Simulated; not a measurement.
Reactions of CH5ClOSSi, SMILES `CO[SiH](S)Cl`.

Program: an electronic-structure code. Geometries: PBE0-D4/def2-TZVP. ΔE: electronic, gas phase. CCSD(T)/CBS adds triple-zeta CCSD(T) − MP2 to the extrapolated MP2 energy (def2 sets, frozen cores). This one scheme is used for every species. Open shells (•) are unrestricted, without spin–orbit coupling. Each species was taken in one conformer, which may not be the lowest.

Order these by ΔE at CCSD(T)/CBS, lowest first. (Estimate.)
A. `CO[SiH](S)Cl` → CH₃OH + `S[Si]Cl`
B. `CO[SiH](S)Cl` + CH₃NH₂ → `CN[SiH](S)Cl` + CH₃OH
C. `CO[SiH](S)Cl` → `C[O]`• + `S[SiH]Cl`•
D. `CO[SiH](S)Cl` + `O[SiH3]` → `CO[SiH](Cl)O[SiH3]` + H₂S
E. `CO[SiH](S)Cl` + `[SiH3]S` → `CO[SiH2]Cl` + `S[SiH2]S`
F. `CO[SiH](S)Cl` + HCl → `CO[SiH](Cl)Cl` + H₂S
G. `CO[SiH](S)Cl` → `O[SiH](S)CCl`
H. `CO[SiH](S)Cl` → `CO[Si]Cl` + H₂S

D (-17.8 kcal/mol), F (-11.2 kcal/mol), E (+0.2 kcal/mol), B (+8.0 kcal/mol), G (+17.4 kcal/mol), H (+46.0 kcal/mol), A (+57.3 kcal/mol), C (+121.9 kcal/mol).

Largest T1 diagnostic: 0.019, for `C[O]`•.

Wall times of runs on species here: PBE0-D4/def2-TZVP vibrational analysis (15 runs), 1.5 s to 3 min each. They ran on 2 to 4 threads of various AMD EPYC and Arm Neoverse processors (where recorded), plus one NVIDIA H100 GPU for one of the runs. Some shared hosts and GPUs; development build.
